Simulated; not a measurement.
`C#C[SiH2]P` + `COCF` → `COC[SiH2]P` + `C#CF`  (formal exchange of groups at the Si–C bond)

Program: an electronic-structure code. Geometries: PBE0-D4/def2-TZVP. ΔE: electronic, gas phase. CBS: MP2 limit from def2 TZ/QZ plus the TZ coupled-cluster correction, frozen cores. This one scheme is used for every species. DFT in def2-TZVPP. B3LYP here is the variant with VWN-RPA as its local correlation; programs differ in this. Each species was taken in one conformer, which may not be the lowest.

CCSD(T)/CBS gives +151.1 kJ/mol.

Another level gave +163.1 kJ/mol. Which?
A. PBE0/def2-TZVPP
B. HF/def2-TZVPP
C. SCS-MP2/def2-TZVPP
D. B3LYP/def2-TZVPP

B. HF/def2-TZVPP 163.1, B3LYP 146.1, PBE0 138.9, SCS-MP2/def2-TZVPP 155.7 kJ/mol.

Largest T1 diagnostic among the species: 0.014.

From PBE to PBE0 (25 % exact exchange), in def2-TZVPP and without D4, ΔE moves by +4.1 kJ/mol. In def2-TZVPP, CCSD(T) changes the Hartree–Fock value by −12.3 kJ/mol (the triples alone add −0.3 kJ/mol) and MP2 changes it by −8.9 kJ/mol.

CCSD(T)/CBS has its own doubt, a few kJ/mol and more with outer-core shells, so smaller differences from it don't rank the levels.

Wall-clock times of runs on species here (4 to 14 atoms): PBE0-D4/def2-TZVPP single point (4 runs), 1.4 to 6.5 s each; CCSD(T)/def2-TZVPP single point (4 runs), 9.1 s to 6.6 min each. They ran on 2 to 4 threads of various AMD EPYC, Arm Neoverse and Intel Xeon processors. The hosts were shared, and the program was a development build.
